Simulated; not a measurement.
A set of 12 reactions (group exchange), with CCSD(T)/CBS values in kJ/mol:

```
                                                                                                          reaction      ΔE
                                                            `C=[C]([GaH2])OC` + `CCF` → `C[CH](F)[GaH2]` + `C=COC`    33.5
                                                                 `N[Si](F)(F)S` + GeH₄ → `F[Si](F)(S)[GeH3]` + NH₃    67.8
                                       `OC(F)(Cl)[TeH]` + `[NH2][AlH][SiH3]` → `[NH2][AlH][SiH2][TeH]` + `OC(F)Cl`  -136.3
                                                        `N=C([SiH3])CS` + `C[SiH2]O` → `C[SiH](O)CS` + `N=C[SiH3]`   -21.8
                                        `FC1=C[SiH]1[GaH2]` + `[CH3][GeH3]` → `[GaH2][CH2][GeH3]` + `FC1=C[SiH2]1`    17.4
                                               `CC(Cl)[CH2][AlH2]` + `CC(C)CCl` → `CC(C)[CH2][AlH2]` + `CC(Cl)CCl`     9.8
                                                              `CB[SiH2]OC` + `[AlH3]` → `CO[SiH2][BH][AlH2]` + CH₄    10.8
                                                                         `CN[SiH2]BN` + CH₄ → `C[SiH2]BN` + CH₃NH₂    54.5
                             `[CH3][Zn][O][AlH][NH2]` + `B1C[SiH2]1` → `[CH3][Zn][CH]1B[SiH2]1` + `[NH2][AlH][OH]`     8.5
`C=[C]([GeH3])[InH2]` + `[SiH3][GeH2][SiH2][GeH2][SiH3]` → `[SiH3][GeH2][SiH2][GeH2][SiH2][GeH3]` + `C=[CH][InH2]`   -30.2
                                                             `CB[SiH2]OC` + `F/C=C/Br` → `CB/C=C/Br` + `CO[SiH2]F`  -304.3
                                                             `C/C=C/[SiH2]N` + `C#CCO` → `C#C[SiH2]N` + `C/C=C/CO`   -35.5
```

Program: an electronic-structure code. Geometries: PBE0-D4/def2-TZVP. ΔE: electronic, gas phase. CCSD(T)/CBS adds triple-zeta CCSD(T) − MP2 to the extrapolated MP2 energy (def2 sets, frozen cores). This one scheme is used for every species. Double bonds are as drawn, so ΔE can hold a change between cis and trans. Functionals use def2-TZVPP. B3LYP here is the variant with VWN-RPA as its local correlation; programs differ in this. def2 core potentials past Kr. For Br, Ga, Ge, In, Te outer-core shells are correlated without core-valence functions, which leaves a few kJ/mol of doubt a bond. Scalar relativity is left out up to krypton. One conformer a species, not always the lowest.

**Question.** Give the mean, mean absolute and largest difference (level minus CCSD(T)/CBS, kJ/mol) for: PBE-D4, r2SCAN-D4, PBE0-D4, B3LYP-D4, ωB97X-V, HF/def2-TZVPP, MP2/def2-TZVPP, SCS-MP2/def2-TZVPP, CCSD/def2-TZVPP, CCSD(T)/def2-TZVPP, HF/def2-QZVPP, SCS-MP2/def2-QZVPP, HF/CBS(def2), CCSD/CBS(def2). (Best estimate.)

**Answer.** The calculation gave: 
```json
{"level": "PBE-D4", "mean": "1.3", "mean absolute": "8.9", "largest": "30.6"}
{"level": "r2SCAN-D4", "mean": "1.1", "mean absolute": "3.3", "largest": "10.2"}
{"level": "PBE0-D4", "mean": "0.3", "mean absolute": "7.1", "largest": "22.4"}
{"level": "B3LYP-D4", "mean": "3.1", "mean absolute": "4.7", "largest": "11.5"}
{"level": "ωB97X-V", "mean": "2.9", "mean absolute": "3.9", "largest": "19.5"}
{"level": "HF/def2-TZVPP", "mean": "3.1", "mean absolute": "7.1", "largest": "23.9"}
{"level": "MP2/def2-TZVPP", "mean": "0.3", "mean absolute": "4.8", "largest": "-14.4"}
{"level": "SCS-MP2/def2-TZVPP", "mean": "2.0", "mean absolute": "4.3", "largest": "8.3"}
{"level": "CCSD/def2-TZVPP", "mean": "1.2", "mean absolute": "1.8", "largest": "6.0"}
{"level": "CCSD(T)/def2-TZVPP", "mean": "1.2", "mean absolute": "1.3", "largest": "4.9"}
{"level": "HF/def2-QZVPP", "mean": "3.3", "mean absolute": "7.7", "largest": "24.7"}
{"level": "SCS-MP2/def2-QZVPP", "mean": "1.4", "mean absolute": "4.4", "largest": "-11.4"}
{"level": "HF/CBS(def2)", "mean": "3.4", "mean absolute": "7.8", "largest": "24.8"}
{"level": "CCSD/CBS(def2)", "mean": "0.1", "mean absolute": "1.3", "largest": "3.4"}
```

The largest T1 diagnostic in the set is 0.015, for `FC1=C[SiH]1[GaH2]` (customary mark 0.02).

CCSD(T)/CBS is a level of theory with its own doubt, and the functionals carry their triple-zeta basis error, so these figures describe this set and don't rank the functionals.

Wall-clock times of runs on species here (4 to 20 atoms): PBE-D4/def2-TZVPP single point (46 runs), 0.3 to 8.5 s each on 2 to 6 threads, plus one NVIDIA H100 GPU for 2 of the runs; B3LYP-D4/def2-TZVPP single point (46 runs), 0.4 to 15 s each on 2 to 6 threads, plus one NVIDIA H100 GPU for 2 of the runs; CCSD(T)/def2-QZVPP single point (7 runs), 4.5 to 33 s each on 2 threads, plus one NVIDIA H100 GPU for 3 of the runs; wB97X-V/def2-TZVPP single point (46 runs), 0.75 to 22 s each on 2 to 6 threads, plus one NVIDIA H100 GPU for 2 of the runs; PBE0-D4/def2-TZVP relaxation (46 runs), 0.85 s to 2.6 min each on 2 to 6 threads, plus one NVIDIA H100 GPU for 2 of the runs; PBE0-D4/def2-TZVP vibrational analysis (40 runs), 1.7 s to 8.3 min each on 2 to 4 threads. They ran on various AMD EPYC, Arm Neoverse and Intel Xeon processors (where recorded). Some hosts and some GPUs were shared, and the program was a development build.
